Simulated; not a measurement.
Species: Lv. Configuration: [Rn] 5f14 6d10 7s2 7p3.75 7d0.25 (fractional occupations, a model configuration). Calculated with a radial shooting solver on a logarithmic mesh with Libxc functionals: Dirac Kohn-Sham, PW91, spin-unpolarised, spherical densities, finite nucleus; open shells fill j = l - 1/2 first; Fermi nuclear charge, rms radius 6.12 fm (estimated from 0.836 A^(1/3) + 0.57 fm).

Spin-orbit splittings of the eigenvalues, e(l+1/2) - e(l-1/2), with zeta = 2 splitting/(2l+1) and mean radii in bohr:

[
 {"shell": "2p", "occ.": "6", "splitting (eV)": "13320", "zeta (eV)": "8881", "<r> j=l-1/2": "0.02864", "<r> j=l+1/2": "0.04280"},
 {"shell": "3p", "occ.": "6", "splitting (eV)": "3241", "zeta (eV)": "2161", "<r> j=l-1/2": "0.09192", "<r> j=l+1/2": "0.1172"},
 {"shell": "3d", "occ.": "10", "splitting (eV)": "526.6", "zeta (eV)": "210.6", "<r> j=l-1/2": "0.09963", "<r> j=l+1/2": "0.1063"},
 {"shell": "4p", "occ.": "6", "splitting (eV)": "934.5", "zeta (eV)": "623.0", "<r> j=l-1/2": "0.2096", "<r> j=l+1/2": "0.2552"},
 {"shell": "4d", "occ.": "10", "splitting (eV)": "144.5", "zeta (eV)": "57.80", "<r> j=l-1/2": "0.2462", "<r> j=l+1/2": "0.2579"},
 {"shell": "4f", "occ.": "14", "splitting (eV)": "43.02", "zeta (eV)": "12.29", "<r> j=l-1/2": "0.2368", "<r> j=l+1/2": "0.2423"},
 {"shell": "5p", "occ.": "6", "splitting (eV)": "274.6", "zeta (eV)": "183.1", "<r> j=l-1/2": "0.4271", "<r> j=l+1/2": "0.5146"},
 {"shell": "5d", "occ.": "10", "splitting (eV)": "37.80", "zeta (eV)": "15.12", "<r> j=l-1/2": "0.5396", "<r> j=l+1/2": "0.5646"},
 {"shell": "5f", "occ.": "14", "splitting (eV)": "8.530", "zeta (eV)": "2.437", "<r> j=l-1/2": "0.6346", "<r> j=l+1/2": "0.6494"},
 {"shell": "6p", "occ.": "6", "splitting (eV)": "62.71", "zeta (eV)": "41.81", "<r> j=l-1/2": "0.8905", "<r> j=l+1/2": "1.108"},
 {"shell": "6d", "occ.": "10", "splitting (eV)": "5.546", "zeta (eV)": "2.218", "<r> j=l-1/2": "1.363", "<r> j=l+1/2": "1.458"},
 {"shell": "7p", "occ.": "3.75", "splitting (eV)": "6.337", "zeta (eV)": "4.225", "<r> j=l-1/2": "2.352", "<r> j=l+1/2": "3.359"}
]

Empty levels of this run are not shown, since the potential may be unsettled where no density lies.

Timing: the run behind this took 0.49 s of wall time on one thread of Arm Neoverse V2. The host was shared, so the time is rough.
